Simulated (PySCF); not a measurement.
Compound: 3-nitrotoluene, C₇H₇NO₂.
Cartesian coordinates in Å at the PBE0-D3(BJ)/def2-SVP level; atoms count from 1:
```xyz
17
C7H7NO2 angstrom
C     -2.398   -0.659    0.546
C     -1.061   -0.083    0.181
C     -0.938    1.265   -0.186
C      0.296    1.819   -0.517
C      1.448    1.038   -0.489
C      1.318   -0.297   -0.129
N      2.521   -1.141   -0.094
O      2.373   -2.319    0.146
O      3.585   -0.602   -0.305
C      0.093   -0.868    0.203
H     -3.132   -0.504   -0.259
H     -2.331   -1.738    0.742
H     -2.801   -0.176    1.450
H     -1.833    1.894   -0.211
H      0.363    2.872   -0.799
H      2.433    1.433   -0.737
H      0.062   -1.924    0.472
```

Linear response at CAM-B3LYP/def2-SVPD (PySCF, frozen core in the response, non-relativistic).

Static isotropic polarisability: 98.19 au (14.55 Å³), principal values 57.2, 109.8, 127.6 au.

Question: What is the polarisability at 1064 nm and at the sodium D line?

Answer: 99.51 au at 1064 nm (+1.3 %), 102.81 au at 589.3 nm (+4.7 %). The rise at 589.3 nm is 3.51 times that at 1064 nm; a pure ω² law gives 3.26. The lowest singlet lies at 304 nm, shorter than both wavelengths.

Question: What is the isotropic C6 coefficient between two such molecules, C6 = (3/π)∫α(iω)² dω?

Answer: 3690 au (Eh·bohr⁶) by a ten-point quadrature over imaginary frequencies, which is 2200 eV·Å⁶ or 213 J·nm⁶/mol.

Question: Which effective excitation energy ω̄ makes London's formula C6 = (3/4)α²ω̄ exact here?

Answer: ω̄ = 4·C6/(3α²) = 0.510 Eh = 13.9 eV. A one-pole form α(ω) = α/(1 − ω²/ω̄²) fitted to the 1064 nm value gives 10.1 eV. London's choice of the ionisation energy (9.64 eV, ΔSCF at the same level) gives C6 = 2560 au, 31 % too low.

Question: What molar refraction at the D line follows from R = (4π/3)·N_A·α′, with α′ the polarisability volume?

Answer: α′ = 15.23 Å³ gives R = 38.43 cm³/mol, for isolated, non-vibrating species.

Question: How anisotropic is the static polarisability, by Δα² = ½[(α1 − α2)² + (α2 − α3)² + (α3 − α1)²]?

Answer: Δα = 63.4 au, or 0.65 of the isotropic value.

Question: What n − 1 at the D line would an ideal gas of it have at 273.15 K and 1 atm (2.6868 × 10¹⁹ cm⁻³), by n − 1 = 2π·N·α′?

Answer: 25.72 × 10⁻⁴, a formal value whether or not that pressure can be reached.

Run time: the TDDFT CAM-B3LYP/def2-SVPD run behind this (17 atoms in its input) took 4.9 min on one thread of Arm Neoverse V2, with a peak memory of 1.8 GiB. The host was shared with other jobs.
